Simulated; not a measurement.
Species: U27+. Configuration: [Kr] 4d10 4f14 5s2 5p3. Calculated with a radial shooting solver on a logarithmic mesh with Libxc functionals: non-relativistic Kohn-Sham, PBE, spin-polarised, spherical densities, point nucleus; open shells are filled with parallel spins first (spin-orbit coupling, left out, can overturn this in heavy ions); relativity is left out, which matters for an element this heavy.

Radial electron density D(r) = 4 pi r^2 rho(r):

r (bohr),D(r) (e/bohr),spin D(r)
0.0007122,3.144,-0.0000216
0.0009274,5.124,-0.0000307
0.001208,8.251,-0.0000369
0.001572,13.08,-0.0000233
0.002048,20.33,0.0000619
0.002666,30.76,0.000364
0.0035,45.49,0.00131
0.004557,63.58,0.00386
0.005934,83.94,0.0104
0.007726,103.2,0.0259
0.01006,116.2,0.0605
0.0131,119.2,0.130
0.01706,113.8,0.253
0.02221,110.9,0.427
0.02892,124.0,0.587
0.03766,152.0,0.581
0.04904,170.3,0.295
0.06386,159.3,-0.00567
0.08382,144.0,0.342
0.1091,158.0,1.11
0.1421,161.0,0.765
0.1851,122.1,-0.0483
0.241,107.5,1.48
0.3138,118.7,2.10
0.4086,83.48,-0.00780
0.532,35.74,2.89
0.6927,16.42,6.64
0.902,6.124,3.57
1.175,0.8540,0.552
1.529,0.03024,0.0210
1.991,0.0001889,0.000140

D(r) has 4 maxima, at r = 0.0123, 0.0506, 0.128, 0.304 bohr, and minima at 0.0210, 0.0845, 0.226 bohr, inside which lie 1.91, 11.45, 31.18 electrons.

Run time: the run behind this took 0.23 s (wall time) on one thread (processor not recorded).
